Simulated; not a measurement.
Program: an electronic-structure code. Geometries: PBE0-D4/def2-TZVP. ΔE: electronic, gas phase. CCSD(T)/CBS adds triple-zeta CCSD(T) − MP2 to the extrapolated MP2 energy (def2 sets, frozen cores). Functionals use def2-TZVPP. B3LYP here is the variant with VWN-RPA as its local correlation; programs differ in this. For Ge outer-core shells are correlated without core-valence functions, which leaves a few kJ/mol of doubt a bond. Scalar relativity is left out up to krypton. Each species was taken in one conformer, which may not be the lowest.

Consider the substitution at a C–Ge bond: `[CH3][Ge]([CH3])([CH3])[CH3]` + `CNN` → `CNNC` + `[CH3][GeH]([CH3])[CH3]`.

`[CH3][Ge]([CH3])([CH3])[CH3]`:

```xyz
17

C     0.759   -1.748   -0.453
Ge    0.000    0.000    0.000
C    -0.792   -0.076    1.790
C    -1.382    0.470   -1.306
C     1.415    1.354   -0.031
H     1.534   -2.028    0.263
H    -0.014   -2.519   -0.439
H     1.204   -1.728   -1.450
H    -1.220    0.890    2.063
H    -0.037   -0.338    2.534
H    -1.585   -0.825    1.829
H    -1.821    1.441   -1.070
H    -2.180   -0.275   -1.307
H    -0.960    0.521   -2.312
H     1.870    1.413   -1.022
H     1.013    2.337    0.220
H     2.197    1.110    0.691
```

`CNN`:

```xyz
9

C     0.253   -0.223   -1.028
N    -0.050    0.632    0.096
N    -0.699   -0.099    1.115
H     0.879   -1.094   -0.773
H     0.774    0.364   -1.788
H    -0.680   -0.595   -1.454
H     0.804    1.065    0.436
H    -0.044   -0.593    1.717
H    -1.238    0.542    1.680
```

`CNNC`:

Cartesian coordinates in Å:
```
C -0.528 -0.193 -1.358
N -0.854 0.721 -0.282
N 0.106 0.885 0.731
C 0.763 -0.311 1.218
H -0.343 -1.233 -1.054
H -1.358 -0.191 -2.068
H 0.359 0.168 -1.887
H -1.728 0.466 0.159
H 0.782 1.565 0.408
H 1.327 -0.880 0.464
H 0.019 -0.980 1.660
H 1.456 -0.019 2.009
```

`[CH3][GeH]([CH3])[CH3]`:

```xyz
14

C    -1.446    0.028    1.159
Ge   -0.186   -0.397   -0.277
C     1.543   -0.904    0.485
C     0.032    1.152   -1.451
H    -2.418    0.307    0.749
H    -1.585   -0.831    1.818
H    -1.072    0.862    1.755
H    -0.742   -1.583   -1.102
H     1.953   -0.081    1.073
H     2.256   -1.150   -0.305
H     1.439   -1.774    1.136
H    -0.925    1.441   -1.891
H     0.422    2.002   -0.888
H     0.728    0.928   -2.261
```

(1) Is it downhill or uphill in electronic energy at CCSD(T)/CBS, and by how much? (An estimate is asked.)

(2) What do these levels give: B3LYP-D4, BHLYP-D4, MP2/def2-TZVPP, CCSD(T)/def2-TZVPP, HF/def2-QZVPP, MP2/CBS(def2)? (Best estimate.)

Largest T1 diagnostic among the species: 0.009.

Answers

(1) The program gave: Uphill: ΔE = +60.4 kJ/mol.

(2) Computed: B3LYP-D4 55.2, BHLYP-D4 56.0, MP2/def2-TZVPP 66.2, CCSD(T)/def2-TZVPP 61.6, HF/def2-QZVPP 51.7, MP2/CBS(def2) 65.1 kJ/mol.

At CCSD(T), def2-SVP lies −18.8 kJ/mol from the extrapolated value and def2-TZVPP +1.2 kJ/mol. In def2-TZVPP, CCSD(T) changes the Hartree–Fock value by +9.1 kJ/mol (the triples alone add +0.3 kJ/mol) and MP2 changes it by +13.7 kJ/mol. Leaving LDA and LC-ωPBE aside and taking each functional with its dispersion term where it has one, the values, not all of them listed here, spread over 6.1 kJ/mol, from B97M-V to PBE-QIDH. LDA lies −8.8 kJ/mol from PBE without D4.

Wall times of runs on species here (9 to 17 atoms): LC-wPBE/def2-TZVPP single point (4 runs), 1.5 to 2.6 s each on 2 to 4 threads, plus one NVIDIA H100 GPU for one of the runs; BHLYP-D4/def2-TZVPP single point (4 runs), 1.1 to 2.7 s each on 2 to 4 threads, plus one NVIDIA H100 GPU for one of the runs; B3LYP-D4/def2-TZVPP single point (4 runs), 1.9 to 5.5 s each on 2 to 4 threads, plus one NVIDIA H100 GPU for one of the runs; B97M-V/def2-TZVPP single point (4 runs), 2.6 to 7 s each on 2 to 4 threads, plus one NVIDIA H100 GPU for one of the runs; MP2/def2-QZVPP single point (4 runs), 8.5 to 22 s each on 2 to 4 threads, plus one NVIDIA H100 GPU for one of the runs; PBE0-D4/def2-TZVP vibrational analysis (3 runs), 50 s to 2.5 min each on 2 to 4 threads. They ran on various AMD EPYC and Intel Xeon processors (where recorded). Some hosts and some GPUs were shared, so the times are rough. The program was a development build.
